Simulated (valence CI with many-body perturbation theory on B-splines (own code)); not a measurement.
# Valence orbitals of Og⁹⁵⁺

Method: valence CI with perturbative core correlation (CI+MBPT): five valence electrons over a frozen Dirac-Fock core [Ar], radial functions for each j: 7 s, 7 p, 8 d, 6 f, 4 g, 1 h, with the one-electron correlation potential Σ1 (screened to all orders), the two-electron term Σ2, the three-electron term Σ3, Breit, model QED; selected single and double excitations, second order for the rest (own B-spline code, finite nucleus).

No measured spectrum was set against this ion. As an estimate, large intervals hold to a few tenths of a per cent, small ones and those within an open d or f shell to about a per cent. The list stops below the first excitations out of the core. Only levels of the ground parity were solved; by the run's estimate the other parity begins above the list, which can be wrong where configurations are misplaced. The start configuration was taken from a lighter ion of the sequence.

These are the spectroscopic orbitals of the CI (the correlating ones are not listed), shaped by the core and the other valence electrons. h is the expectation value of the core's Dirac-Fock operator, without the valence repulsion; Σ1 is computed up to l = 3 at one energy for each symmetry, that of its lowest orbital but kept below the first core excitation, so for empty shells it is not the orbital's own correlation shift; Breit and QED include the response of the core.

| Orbital | h (hartree) | Σ1 (cm⁻¹) | Breit (cm⁻¹) | QED (cm⁻¹) | ⟨r⟩ (bohr) |
| --- | --- | --- | --- | --- | --- |
| 4s1/2 | -410.82 | -11499 | 121121 | 83387 | 0.1855 |
| 5s1/2 | -249.12 | -4164 | 55641 | 40059 | 0.3071 |
| 6s1/2 | -166.86 | -2047 | 29570 | 22044 | 0.4603 |
| 4p1/2 | -404.62 | -13868 | 191138 | 24199 | 0.1788 |
| 5p1/2 | -246.08 | -5169 | 90033 | 11655 | 0.3014 |
| 6p1/2 | -165.17 | -2592 | 47022 | 6425 | 0.4557 |
| 4p3/2 | -347.43 | -9433 | 67644 | 23076 | 0.2111 |
| 5p3/2 | -218.22 | -3826 | 34054 | 11793 | 0.3419 |
| 6p3/2 | -149.57 | -1980 | 23719 | 6736 | 0.5047 |
| 3d3/2 | -618.65 | -26142 | 180064 | -4814 | 0.09192 |
| 4d3/2 | -339.12 | -12993 | 68862 | -140 | 0.1952 |
| 5d3/2 | -214.17 | -5257 | 34521 | 200 | 0.3288 |
| 3d5/2 | -593.88 | -16533 | 96125 | 5142 | 0.09793 |
| 4d5/2 | -329.08 | -10782 | 38393 | 3334 | 0.2025 |
| 5d5/2 | -209.09 | -4209 | 19401 | 1892 | 0.3378 |
| 4f5/2 | -322.36 | -29254 | 15075 | -2661 | 0.1764 |
| 5f5/2 | -205.96 | -11265 | 6880 | -1265 | 0.3133 |
| 4f7/2 | -318.43 | -18234 | 4674 | -384 | 0.1799 |
| 5f7/2 | -203.88 | -7148 | 2455 | -105 | 0.3175 |
| 5g7/2 | -202.14 |  | 1393 | -485 | 0.2803 |
| 5g9/2 | -201.05 |  | 228 | 118 | 0.2827 |

Among the shells of the start configuration 3d5, Σ1 is largest in size for 3d3/2, where it is 0.019 % of h.

Lowest root of each symmetry, sizes in configuration state functions:

| J | Parity | Roots | Reference | Variational | Second order | Change by selected CI (cm⁻¹) | Change by second order (cm⁻¹) |
| --- | --- | --- | --- | --- | --- | --- | --- |
| 5/2 | even | 2 | 81 | 23229 | 66829 | -30189 | -11 |

Timing: the calculation behind this took 22 s of wall time on one thread of Arm Neoverse V2. The host was shared with other jobs.
